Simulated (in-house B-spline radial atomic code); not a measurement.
Orbital energies and mean radii along the 7-electron series, configuration 1s2 2s2 2p1/2(2) 2p3/2(1). The effective charge is n√(-2ε), a non-relativistic measure. Computed with a radial B-spline atomic code at the basis-set limit: Dirac-Hartree-Fock, jj configuration that fills j = l - 1/2 first, finite nuclei.

```csv
ion,Z,energy of 2p1/2 (Eh),mean radius of 2p1/2 (bohr),energy of 2p3/2 (Eh),mean radius of 2p3/2 (bohr),effective charge of 2p1/2
Ra81+,88,-1009.2,0.047794,-889.05,0.056821,89.853
Ac82+,89,-1037.85,0.04695,-910.93,0.056108,91.12
Th83+,90,?,?,?,?,?
Pa84+,91,-1097.02,0.045307,-955.56,0.054728,93.681
U85+,92,-1127.56,0.044506,-978.3,0.054061,94.976
Np86+,93,-1158.79,0.043717,-1001.33,0.053407,96.282
Pu87+,94,-1190.69,0.042941,-1024.64,0.052768,97.599
Am88+,95,?,?,?,?,?
Cm89+,96,-1256.65,0.041422,-1072.14,0.051529,100.27
Bk90+,97,?,?,?,?,?
Cf91+,98,-1325.63,0.039946,-1120.79,0.050339,102.98
Es92+,99,-1361.32,0.039223,-1145.56,0.049762,104.36
Fm93+,100,-1397.83,0.03851,-1170.62,0.049197,105.75
Md94+,101,-1435.2,0.037805,-1195.97,0.048642,107.15
No95+,102,-1473.47,0.037109,-1221.62,0.048098,108.57
Lr96+,103,-1512.65,0.036422,-1247.56,0.047564,110.01
Rf97+,104,-1552.8,0.035742,-1273.81,0.047041,111.46
```

Question: Fill in the row of Th83+.

Answer: energy of 2p1/2 (Eh): -1067.11; mean radius of 2p1/2 (bohr): 0.046122; energy of 2p3/2 (Eh): -933.1; mean radius of 2p3/2 (bohr): 0.05541; effective charge of 2p1/2: 92.395.

Question: Fill in the row of Am88+.

Answer: energy of 2p1/2 (Eh): -1223.3; mean radius of 2p1/2 (bohr): 0.042176; energy of 2p3/2 (Eh): -1048.24; mean radius of 2p3/2 (bohr): 0.052142; effective charge of 2p1/2: 98.926.

Question: Fill in the row of Bk90+.

Answer: energy of 2p1/2 (Eh): -1290.76; mean radius of 2p1/2 (bohr): 0.040679; energy of 2p3/2 (Eh): -1096.32; mean radius of 2p3/2 (bohr): 0.050928; effective charge of 2p1/2: 101.62.

Question: How does the screening of 2p1/2 change?

Answer: Z less the effective charge goes from -1.85 at Z = 88 to -7.46 at Z = 104; as the effective charge is taken from the energy by the non-relativistic formula, relativistic binding enters this too.

Run times: 17 timed runs behind this took 0.12 to 0.19 s of wall time each (median 0.18 s), on one thread (processor not recorded).
